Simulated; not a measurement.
Task: All-electron atom: Th+ in [Rn] 6d1 7s2 (the NIST ground configuration). Method: Dirac Kohn-Sham, RPBE, spin-unpolarised, spherical densities, finite nucleus; open shells are shared between the two j in proportion to 2j + 1; Fermi nuclear charge, rms radius 5.7848 fm; computed with a radial shooting solver on a logarithmic mesh with Libxc functionals. Some entries of the table are withheld. Estimate them.

orbital,occ.,eigenvalue (Ry),<r^2> (bohr^2)
1s1/2,2,-8060.962,0.0002787
2s1/2,2,-1493.744,0.004120
2p1/2,2,-1440.577,(1)
2p3/2,4,-1188.306,(2)
3s1/2,2,-374.7249,0.02664
3p1/2,2,(3),0.02397
3p3/2,4,(4),0.03013
3d3/2,4,-253.0570,0.02268
3d5/2,6,-241.1978,0.02432
4s1/2,2,-94.60572,0.1243
4p1/2,2,(5),0.1243
4p3/2,4,(6),0.1524
4d3/2,4,-51.02115,0.1530
4d5/2,6,-48.26634,0.1621
4f5/2,6,-25.04044,(7)
4f7/2,8,-24.33813,(8)
5s1/2,2,-21.24336,0.5454
5p1/2,2,-17.05523,0.5966
5p3/2,4,-13.64825,0.7321
5d3/2,4,(9),0.9476
5d5/2,6,(10),1.007
6s1/2,2,-3.89098,2.629
6p1/2,2,(11),3.282
6p3/2,4,(12),4.164
7s1/2,2,-0.73492,15.56
6d3/2,0.4,-0.72278,8.945
6d5/2,0.6,-0.67618,9.705

Result: 
(1) 2p1/2 <r^2> (bohr^2): 0.002849
(2) 2p3/2 <r^2> (bohr^2): 0.004017
(3) 3p1/2 eigenvalue (Ry): -350.2925
(4) 3p3/2 eigenvalue (Ry): -292.5147
(5) 4p1/2 eigenvalue (Ry): -83.61983
(6) 4p3/2 eigenvalue (Ry): -68.73130
(7) 4f5/2 <r^2> (bohr^2): 0.1588
(8) 4f7/2 <r^2> (bohr^2): 0.1635
(9) 5d3/2 eigenvalue (Ry): -7.49621
(10) 5d5/2 eigenvalue (Ry): -6.99419
(11) 6p1/2 eigenvalue (Ry): -2.67854
(12) 6p3/2 eigenvalue (Ry): -2.09544

Timing: the run behind this needed 0.22 s on one thread (processor not recorded).
